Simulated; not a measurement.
The same hydrogenolysis along the group O, S, Se.

Calculated with an electronic-structure code (gas phase, PBE0-D4/def2-TZVP geometries, no zero-point term in ΔE). CCSD(T)/CBS is the MP2 limit (def2-TZVPP, def2-QZVPP) plus CCSD(T) − MP2 in def2-TZVPP, frozen cores. Small cases extrapolate CCSD(T) itself. Functionals use def2-TZVPP. For Se outer-core shells are correlated without core-valence functions, which leaves a few kJ/mol of doubt a bond. Scalar relativity is left out up to krypton.

```tsv
reaction	r2SCAN-D4 (eV)	ωB97M-V (eV)	MP2/CBS(def2) (eV)
`C#COC` + H₂ → CH₃OH + `C#C`	-0.88	-0.99	-1.05
`C#CSC` + H₂ → CH₃SH + `C#C`	-0.34	-0.49	-0.38
`C#C[Se]C` + H₂ → `C[SeH]` + `C#C`	-0.42	-0.52	-0.38
```

Q: Give the CCSD(T)/CBS values in the same order. (Best estimate.)

A: The calculation gave: -1.08, -0.49, -0.50 eV.

Largest T1 diagnostic: 0.013, for `C#C`.

Extrapolated directly: `C#COC` + H₂ → CH₃OH + `C#C`.

Wall-clock times of runs on species here: PBE0-D4/def2-TZVP vibrational analysis (7 runs), 0.15 s to 2.3 min each. They ran on 2 to 4 threads of Arm Neoverse V1 or Intel Xeon 6975P-C (where recorded). Some shared hosts; development build.
